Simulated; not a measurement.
`C=[C](C)[GeH2][F]` and `C=C(C)BC` differ in one atom or group.

PBE0-D4/def2-TZVP geometries, multiplicity 1. Each molecule was computed in one conformer, which needn't be the lowest.

Scalar relativity is left out up to krypton.

```
                             property  `C=[C](C)[GeH2][F]`
HOMO–LUMO gap (B3LYP/def2-TZVPP) / eV                 7.05
 HOMO–LUMO gap (PBE0/def2-TZVPP) / eV                 7.50
  LUMO energy (B3LYP/def2-TZVPP) / eV                -0.51
  HOMO–LUMO gap (PBE/def2-TZVPP) / eV                 5.38
  HOMO energy (B3LYP/def2-TZVPP) / eV                -7.56
   HOMO energy (PBE0/def2-TZVPP) / eV                -7.78
```

Question: Give the same properties after the change, and the shifts. (An estimate is asked.)

Answer: The calculation gave: 
| property | `C=C(C)BC` | shift |
| --- | --- | --- |
| HOMO–LUMO gap (B3LYP/def2-TZVPP) / eV | 5.82 | -1.23 |
| HOMO–LUMO gap (PBE0/def2-TZVPP) / eV | 6.24 | -1.26 |
| LUMO energy (B3LYP/def2-TZVPP) / eV | -1.68 | -1.17 |
| HOMO–LUMO gap (PBE/def2-TZVPP) / eV | 4.22 | -1.16 |
| HOMO energy (B3LYP/def2-TZVPP) / eV | -7.50 | 0.06 |
| HOMO energy (PBE0/def2-TZVPP) / eV | -7.72 | 0.06 |

With PBE0 the HOMO rises by 0.06 eV and the LUMO falls by 1.20 eV, so the gap narrows by about 1.26 eV. PBE moves the HOMO by -0.01 eV and ωB97M-V by 0.09 eV.

B3LYP here is the variant with VWN-RPA as its local correlation; programs differ in this.

Positive LUMOs are unbound, so they and the gaps depend on the basis.

Wall times of runs on species here (12 to 14 atoms): PBE0-D4/def2-TZVPP single point (2 runs), 2.5 to 3.7 s each; wB97M-V/def2-TZVPP single point (2 runs), 11 to 14 s each; PBE0-D4/def2-TZVP relaxation (2 runs), 28 to 55 s each. They ran on 4 threads of Arm Neoverse V1 or Arm Neoverse V2. The hosts were shared with other jobs. The program was a development build.
